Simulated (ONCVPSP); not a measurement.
# Ag (Z = 47): ONCV pseudisation with BLYP, scalar-relativistic reference atom.

ONCVPSP 4.0.1 was run on this input:

```
# ATOM AND REFERENCE CONFIGURATION
# atsym  z   nc   nv     iexc    psfile
  Ag 47.00    6    5  -106131      upf
#
#   n    l    f
    1    0    2.00
    2    0    2.00
    2    1    6.00
    3    0    2.00
    3    1    6.00
    3    2   10.00
    4    0    2.00
    4    1    6.00
    4    2   10.00
    5    0    0.50
    5    1    0.50
#
# PSEUDOPOTENTIAL AND OPTIMIZATION
# lmax
    2
#
#   l,   rc,      ep,       ncon, nbas, qcut
    0    1.65    0.00    4    8    8.30
    1    2.00    0.00    3    7    8.40
    2    1.35    0.00    4    7    8.40
#
# LOCAL POTENTIAL
# lloc, lpopt,  rc(5),   dvloc0
    4    3    1.25    0.00
#
# VANDERBILT-KLEINMAN-BYLANDER PROJECTORs
# l, nproj, debl
    0    2    2.50
    1    2    2.00
    2    2    2.00
#
# MODEL CORE CHARGE
# icmod, fcfact, rcfact
    1    0.45    0.00
#
# LOG DERIVATIVE ANALYSIS
# epsh1, epsh2, depsh
   -5.00    5.00    0.04
#
# OUTPUT GRID
# rlmax, drl
    6.00    0.01
#
# TEST CONFIGURATIONS
# ncnf
    4
# nvcnf
#   n    l    f
    5
    4    0    2.00
    4    1    6.00
    4    2   10.00
    5    0    1.00
    5    1    0.00
#
    5
    4    0    2.00
    4    1    6.00
    4    2   10.00
    5    0    0.00
    5    1    0.00
#
    5
    4    0    2.00
    4    1    6.00
    4    2    9.00
    5    0    0.00
    5    1    0.00
#
    5
    4    0    2.00
    4    1    6.00
    4    2   10.00
    5    0    0.50
    5    1    0.00
#
```

Command:

```bash
oncvpsp.x < Ag.dat > Ag.out
```

Resulting log (shortened: citation, most of the input echo, consistency checks and plot data are left out):

```
ONCVPSP  (Optimized Norm-Conservinng Vanderbilt PSeudopotential)
scalar-relativistic version 4.0.1

#   n    l    f        energy (Ha)
    1    0    2.00    -9.3107217E+02
    2    0    2.00    -1.3711821E+02
    2    1    6.00    -1.2300642E+02
    3    0    2.00    -2.5156817E+01
    3    1    6.00    -2.0523055E+01
    3    2   10.00    -1.3212230E+01
    4    0    2.00    -3.5284049E+00
    4    1    6.00    -2.1870813E+00
    4    2   10.00    -3.0791085E-01
    5    0    0.50    -1.9072177E-01
    5    1    0.50    -4.7116366E-02

Reference configufation results
  iterations    39
  all-electron total energy (Ha)   -5.31654817D+03

Begin loop to  construct optimized pseudo wave functions
and semi-local pseudopoentials for all angular momenta

Calculating optimized projector #   1

 for l=   0

    Fraction of norm inside rc  0.976866
    Optimizing pswf for qcut=   8.30 a_B^-1,  ecut=  34.43 Ha
    Residual kinetic energy error=  2.84D-07 Ha

    Energy error per electron        Cutoff
         Ha          eV             Ha
         0.01000     0.27211       15.40
         0.00100     0.02721       21.88
         0.00010     0.00272       26.34
         0.00001     0.00027       29.65

Calculating optimized projector #   2

 for l=   0

    Fraction of norm inside rc  0.071176
    Optimizing pswf for qcut=   8.30 a_B^-1,  ecut=  34.43 Ha
    Residual kinetic energy error=  6.39D-07 Ha

    Energy error per electron        Cutoff
         Ha          eV             Ha
         0.01000     0.27211        6.59
         0.00100     0.02721       19.88
         0.00010     0.00272       25.74
         0.00001     0.00027       29.89

Calculating optimized projector #   1

 for l=   1

    Fraction of norm inside rc  0.986007
    Optimizing pswf for qcut=   8.40 a_B^-1,  ecut=  35.24 Ha
    Residual kinetic energy error=  7.61D-10 Ha

    Energy error per electron        Cutoff
         Ha          eV             Ha
         0.01000     0.27211       15.43
         0.00100     0.02721       19.65
         0.00010     0.00272       23.36
         0.00001     0.00027       26.53

Calculating optimized projector #   2

 for l=   1

    Fraction of norm inside rc  0.036160
    Optimizing pswf for qcut=   8.40 a_B^-1,  ecut=  35.24 Ha
    Residual kinetic energy error=  1.61D-10 Ha

    Energy error per electron        Cutoff
         Ha          eV             Ha
         0.01000     0.27211        8.79
         0.00100     0.02721       13.87
         0.00010     0.00272       18.35
         0.00001     0.00027       22.21

   Wellstate for l =  2  n =  6
     eigenvalue =   1.6921
     asymptotic potential =   2.1921
     half-point radius =  4.1518

Calculating optimized projector #   1

 for l=   2

    Fraction of norm inside rc  0.553440
    Optimizing pswf for qcut=   8.41 a_B^-1,  ecut=  35.36 Ha
    Residual kinetic energy error=  2.25D-04 Ha

    Energy error per electron        Cutoff
         Ha          eV             Ha
         0.01000     0.27211       25.07
         0.00100     0.02721       31.34
         0.00010     0.00272       46.99
         0.00001     0.00027       90.48

Calculating optimized projector #   2

 for l=   2

    Fraction of norm inside rc  0.066680
    Optimizing pswf for qcut=   8.41 a_B^-1,  ecut=  35.36 Ha
    Residual kinetic energy error=  1.33D-04 Ha

    Energy error per electron        Cutoff
         Ha          eV             Ha
         0.01000     0.27211       22.24
         0.00100     0.02721       29.81
         0.00010     0.00272       36.10
         0.00001     0.00027       57.45

Construct Vanderbilt / Kleinmman-Bylander projectors

B matrix Hermiticity error, ll=   0
   1   2    3.9563E-04

  Orthonormal projector coefficients  7.9046E+00  1.4833E+00

B matrix Hermiticity error, ll=   1
   1   2    1.2662E-04

  Orthonormal projector coefficients  3.0014E+00  6.5619E-01

B matrix Hermiticity error, ll=   2
   1   2   -2.0801E-04

  Orthonormal projector coefficients -2.9482E+00 -1.1429E+00

Model core correction analysis
  based on d2Exc/dn_idn_j

d2excae - all-electron derivatives

   -3.269224D-02   -2.938631D-02   -1.833723D-02   -1.650965D-03
   -5.260803D-04
   -2.938615D-02   -2.756846D-02   -1.884254D-02   -1.852026D-03
   -5.197425D-04
   -1.833339D-02   -1.883538D-02   -1.650729D-02   -2.886763D-03
   -6.169407D-04
   -1.642037D-03   -1.832467D-03   -2.837805D-03   -1.715505D-03
   -3.607753D-04
   -5.234559D-04   -5.137854D-04   -5.995289D-04   -3.540679D-04
   -7.949952D-05

d2excps - pseudofunction derivatives with no core correction

   -4.530424D-02   -3.365564D-02   -1.869312D-02   -2.665370D-03
   -6.947313D-04
   -3.365680D-02   -3.067745D-02   -2.012728D-02   -2.206202D-03
   -6.208295D-04
   -1.868957D-02   -2.012014D-02   -1.756114D-02   -2.906540D-03
   -6.427815D-04
   -2.656635D-03   -2.186635D-03   -2.857503D-03   -1.786446D-03
   -3.720918D-04
   -6.921540D-04   -6.148703D-04   -6.253425D-04   -3.653729D-04
   -8.254755D-05

rms 2nd derivative error    2.913784E-03

Polynomial model core charge

d2excps - pseudofunction derivatives with core correction

   -2.797175D-02   -2.643763D-02   -1.722123D-02   -1.452426D-03
   -4.765996D-04
   -2.643736D-02   -2.652247D-02   -1.902391D-02   -1.713262D-03
   -4.999334D-04
   -1.721730D-02   -1.901671D-02   -1.715208D-02   -2.815252D-03
   -6.134883D-04
   -1.443473D-03   -1.693668D-03   -2.766211D-03   -1.700511D-03
   -3.568991D-04
   -4.739672D-04   -4.939657D-04   -5.960476D-04   -3.501797D-04
   -7.894062D-05

rms 2nd derivative error    1.324741E-03

Pseudoatom total energy -147.865217

Diagnostic tests using Vanderbilt-Kleinman-Bylander pseudopotentials
  1 or more projectors used as specified by nproj input data

   l    rcore       rmatch      e in        delta e   norm test  slope test

   0   1.6505840   1.7006993  -3.5284049   0.0000053   1.0002202   1.0001973
   0   1.6505840   1.7006993  -0.1907218   0.0000028   1.0000326   1.0000242

   1   2.0108098   2.0718623  -2.1870813   0.0000090   1.0001328   1.0001218
   1   2.0108098   2.0718623  -0.0471164   0.0000014   1.0000328   1.0000179

   2   1.3548907   1.3960281  -0.3079109  -0.0000518   1.0000817   0.9999748
   2   1.3548907   1.3960281   1.6920892  -0.0001716   1.0004890   1.0004890

 Testing for bound ghosts
   n   l    E NL Schr. Eq   E Basis Diag.   E Cutoff

   1   0       -3.528400       -3.528399     97.33
   2   0       -0.190719       -0.138034     97.33

   2   1       -2.187072       -2.187071     55.77
   3   1       -0.047115        0.019347     55.77

   3   2       -0.307963       -0.299792    140.42

 Testing for highly-localized positive-energy ghosts
       l    <radius>/rc     E Basis Diag.   E Cutoff

Test configuration 0

   n   l     f        eae           eps        diff
   1   0  2.0000 -931.07217490
   2   0  2.0000 -137.11820681
   2   1  6.0000 -123.00642327
   3   0  2.0000  -25.15681699
   3   1  6.0000  -20.52305534
   3   2 10.0000  -13.21223009
   4   0  2.0000   -3.52840491   -3.52839956    5.35D-06
   4   1  6.0000   -2.18708126   -2.18707230    8.96D-06
   4   2 10.0000   -0.30791085   -0.30796265   -5.18D-05
   5   0  0.5000   -0.19072177   -0.19071894    2.83D-06
   5   1  0.5000   -0.04711637   -0.04711501    1.35D-06

    Total energies and differences
      AE_ref= -5.31654817D+03  AE_tst= -5.31654817D+03  dif=  0.00D+00
      PS_ref= -1.47865217D+02  PS_tst= -1.47865217D+02  dif=  3.27D-12
      PSP excitation error= -3.27D-12

Test configuration 1

   n   l     f        eae           eps        diff
   1   0  2.0000 -931.03375741
   2   0  2.0000 -137.08088855
   2   1  6.0000 -122.96906563
   3   0  2.0000  -25.11903003
   3   1  6.0000  -20.48527549
   3   2 10.0000  -13.17455310
   4   0  2.0000   -3.48957159   -3.48923468    3.37D-04
   4   1  6.0000   -2.14797242   -2.14785352    1.19D-04
   4   2 10.0000   -0.26956901   -0.26963791   -6.89D-05
   5   0  1.0000   -0.16366782   -0.16364838    1.94D-05

    Total energies and differences
      AE_ref= -5.31654817D+03  AE_tst= -5.31661779D+03  dif= -6.96D-02
      PS_ref= -1.47865217D+02  PS_tst= -1.47934847D+02  dif= -6.96D-02
      PSP excitation error=  7.82D-06

Test configuration 2

   n   l     f        eae           eps        diff
   1   0  2.0000 -931.33738780
   2   0  2.0000 -137.38053798
   2   1  6.0000 -123.26893722
   3   0  2.0000  -25.41998162
   3   1  6.0000  -20.78621522
   3   2 10.0000  -13.47514591
   4   0  2.0000   -3.79390715   -3.79450256   -5.95D-04
   4   1  6.0000   -2.45331696   -2.45353487   -2.18D-04
   4   2 10.0000   -0.57269091   -0.57274038   -4.95D-05

    Total energies and differences
      AE_ref= -5.31654817D+03  AE_tst= -5.31632853D+03  dif=  2.20D-01
      PS_ref= -1.47865217D+02  PS_tst= -1.47645527D+02  dif=  2.20D-01
      PSP excitation error= -5.04D-05

Test configuration 3

psatom: WARNING lschvkbb convergence error n,l,iter=   3   1   4
ea(ii),et,emin,emax -5.139339E-02 -5.653273E-02 -5.653273E-02 -5.653273E-02
run_config: WARNING for fully non-local PS atom, stg. 1
 WARNING no output for configuration 4

Test configuration 4

   n   l     f        eae           eps        diff
   1   0  2.0000 -931.17867486
   2   0  2.0000 -137.22404776
   2   1  6.0000 -123.11232261
   3   0  2.0000  -25.26280654
   3   1  6.0000  -20.62904683
   3   2 10.0000  -13.31816603
   4   0  2.0000   -3.63501385   -3.63506923   -5.54D-05
   4   1  6.0000   -2.29392695   -2.29394607   -1.91D-05
   4   2 10.0000   -0.41475971   -0.41481392   -5.42D-05
   5   0  0.5000   -0.28768636   -0.28768450    1.86D-06

    Total energies and differences
      AE_ref= -5.31654817D+03  AE_tst= -5.31650544D+03  dif=  4.27D-02
      PS_ref= -1.47865217D+02  PS_tst= -1.47822479D+02  dif=  4.27D-02
      PSP excitation error= -8.67D-06
```

The run took about 3.1 s on one core of a shared server CPU.
